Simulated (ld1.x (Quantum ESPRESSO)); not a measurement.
# How hard is this neptunium (Np) PAW potential?

- Element: Np
- Generator: ld1.x (Quantum ESPRESSO) 7.5
- Type: PAW
- Functional: LDA (PZ)
- Relativity: scalar-relativistic
- Frozen core: [Rn]
- Valence charge: 7
- Reference configuration: 5f4 6d1 7s0 7p0 (charge +2)
- Partial waves: 7s (bound, empty): rcut 3.00, rcutus 3.50 bohr; 7s channel at 0.3 Ry: rcut 3.00, rcutus 3.50 bohr; 7p (bound, empty): rcut 3.90, rcutus 4.35 bohr; 7p channel at 3.9 Ry: rcut 3.90, rcutus 4.35 bohr; 6d (bound): rcut 2.20, rcutus 3.00 bohr; 6d channel at 3.15 Ry: rcut 2.20, rcutus 3.00 bohr; 5f (bound): rcut 1.35, rcutus 1.60 bohr; 5f channel at -0.75 Ry: rcut 1.35, rcutus 1.60 bohr
- Local potential: all-electron potential smoothed inside 4.30 bohr (lloc = -1)
- Core correction: Bessel-smoothed model core inside 1.50 bohr
- Augmentation charge: BG, radius 1.40 bohr

The pseudo-atom Hamiltonian at the reference potential is diagonalised in spherical Bessel functions j_l(qr) that vanish at 20 bohr, with q² up to the cutoff. All-electron valence levels (Ry): 7s -1.1339, 7p -0.7552, 6d -1.0697, 5f -1.3043.

Problem. How do the lowest levels (Ry) of each channel move with the cutoff, and are there ghosts?

Solution.

```tsv
cutoff (Ry)	s #1	s #2	p #1	d #1	d #2	f #1	f #2	Σ f·Δε (mRy)
8	-1.1339	-0.4592	-0.7553	-1.0596	-0.3916	-0.3616	-0.1963	3781.0
18	-1.1339	-0.4592	-0.7553	-1.0697	-0.3935	-0.3977	-0.2128	3626.6
30	-1.1339	-0.4592	-0.7553	-1.0697	-0.3935	-0.9730	-0.3055	1325.3
50	-1.1339	-0.4592	-0.7553	-1.0697	-0.3935	-1.3007	-0.3184	14.7
70	-1.1339	-0.4592	-0.7553	-1.0697	-0.3935	-1.3032	-0.3185	4.6
110	-1.1339	-0.4592	-0.7553	-1.0697	-0.3935	-1.3042	-0.3185	0.5
400	-1.1339	-0.4592	-0.7553	-1.0697	-0.3935	-1.3043	-0.3185	0.0
```

Result: no extra level below or beside the all-electron valence levels (s, p, d, f tested); 10 mRy is reached at 55 Ry and 1 mRy at 90 Ry.

Test run stopped at test 1 of 9 (negative rho).

Time and hardware: the calculation behind this needed 1.4 s of wall time on one thread (processor not recorded).
